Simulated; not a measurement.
## What each rung costs, and what it gives

Saddle point of CH₃F₃OSi, closed shell (CH₃F₃OSi ([CH3][O][Si]([F])([F])[F]) → CH₂F₂OSi ([F][Si]1([F])[CH2][O]1) + HF; bonds formed: Si1–C4, F2–H5; bonds broken: Si1–F2, C4–H5), PBE0-D4/def2-TZVP structure:

```tsv
atom	x (Å)	y (Å)	z (Å)
Si1	-0.8040	-0.3008	-0.1279
F2	-0.5347	0.5057	1.6802
O3	0.1379	-0.5258	-1.4239
C4	1.0058	0.1494	-0.4078
H5	0.3263	0.5358	1.0867
F6	-1.3028	-1.6455	0.5040
F7	-2.0166	0.6500	-0.4135
H8	1.8437	-0.4885	-0.1278
H9	1.3445	1.1197	-0.7701
```

Barriers are electronic and count from the start structure reached by relaxing down the imaginary mode.

Computed with an electronic-structure code (basis: as named in each row); correlated methods freeze the cores. B3LYP uses VWN-RPA correlation. Extrapolation: Hartree–Fock as exp(−7.88 √X), correlation as X^−2.97.

Times are rough, for one single point on 8 threads of a shared host (Oxide Virtual Turin-like).

The estimate by CCSD(T) at an estimated basis limit (MP2 extrapolated from triple and quadruple zeta, plus CCSD(T) − MP2 in triple zeta) is 401.6 kJ/mol.

| method | basis | time (s) | barrier (kJ/mol) | method less estimate |
| --- | --- | --- | --- | --- |
| HF | STO-3G | under 1 | 492.0 | 90.4 |
| PBE-D4 | STO-3G | under 1 | 271.7 | -129.8 |
| SPW92 | def2-SVP | under 1 | 322.3 | -79.3 |
| B3LYP-D4 | 6-31G | under 1 | 401.2 | -0.4 |
| PBE-D4 | def2-SVP | under 1 | 337.2 | -64.3 |
| PBE0-D4 | def2-SVP | under 1 | 370.2 | -31.3 |
| SPW92 | def2-TZVPP | 1 | 334.1 | -67.5 |
| PBE-D4 | def2-TZVPP | 2 | 348.6 | -52.9 |
| BLYP-D4 | def2-TZVPP | 2 | 377.3 | -24.3 |
| PBE0-D4 | def2-TZVPP | 2 | 379.2 | -22.4 |
| B3LYP-D4 | def2-TZVPP | 2 | 399.7 | -1.9 |
| BHLYP-D4 | def2-TZVPP | 2 | 434.9 | 33.3 |
| wB97M-V | def2-SVP | 2 | 376.5 | -25.1 |
| r2SCAN-D4 | def2-TZVPP | 2 | 377.6 | -24.0 |
| CAM-B3LYP-D4 | def2-TZVPP | 2 | 405.9 | 4.3 |
| r2SCAN0-D4 | def2-TZVPP | 3 | 397.3 | -4.3 |
| RPA on PBE | def2-TZVPP | 3 | 393.7 | -7.9 |
| B2PLYP | def2-TZVPP | 3 | 402.1 | 0.5 |
| CCSD(T) | def2-SVP | 4 | 405.5 | 3.9 |
| wB97X-V | def2-TZVPP | 4 | 393.2 | -8.4 |
| PBE-QIDH | def2-TZVPP | 4 | 398.5 | -3.1 |
| wB97M-V | def2-TZVPP | 4 | 387.4 | -14.2 |
| B97M-V | def2-TZVPP | 4 | 394.0 | -7.6 |
| MP2 | def2-QZVPP | 11 | 396.9 | -4.7 |
| CCSD(T) | def2-TZVPP | 79 | 401.4 | -0.2 |

All methods are single points on the PBE0-D4 structures.

T1 diagnostic: at most 0.013.

Labels in which every atom is bracketed show which atoms are joined, not bond orders.
